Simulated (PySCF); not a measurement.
H₈LiO₄, charge +1, singlet, geometry from GFN2-xTB (such geometries of metal compounds can be far from the true shape).

Input for PySCF:
```python
from pyscf import gto, scf, dft

mol = gto.M(
    atom='''
Li   -0.000000   -0.000000    0.000000
O     1.564741   -0.337639   -0.978859
H     1.817439    0.064813   -1.812666
H     2.295876   -0.912095   -0.741082
O     0.452575    0.320102    1.792566
H     1.152566    0.882117    2.132048
H     0.050019   -0.081047    2.565925
O    -0.874468    1.501844   -0.707354
H    -1.377065    1.561049   -1.522822
H    -0.943360    2.368963   -0.301872
O    -1.142848   -1.484307   -0.106352
H    -2.071378   -1.531070    0.131856
H    -0.924098   -2.352729   -0.451387
''',
    basis='cc-pvdz',
    charge=1,
    spin=0,
    verbose=4,
)

mf = dft.RKS(mol)
mf.xc = 'pbe0'
mf = mf.density_fit(auxbasis='def2-universal-jkfit')
mf.kernel()
```

Question: Give the HOMO energy at the level DF-PBE0/cc-pVDZ run with PySCF.

Answer: -13.61 eV

Question: Give the number of basis functions at the level DF-PBE0/cc-pVDZ.

Answer: 110

Question: What total energy does DF-PBE0/cc-pVDZ give?

Answer: -312.8328 Eh

Question: Give the nuclear repulsion energy at the level DF-PBE0/cc-pVDZ.

Answer: 166.2839 Eh

Question: Estimate the Mulliken (on the basis functions themselves) charges in atom order that DF-PBE0/cc-pVDZ returns for this input.

Answer: Li1 0.23, O2 -0.17, H3 0.18, H4 0.18, O5 -0.17, H6 0.18, H7 0.18, O8 -0.17, H9 0.18, H10 0.18, O11 -0.17, H12 0.18, H13 0.18

Question: What is the computed HOMO-LUMO gap (DF-PBE0/cc-pVDZ)?

Answer: 9.64 eV
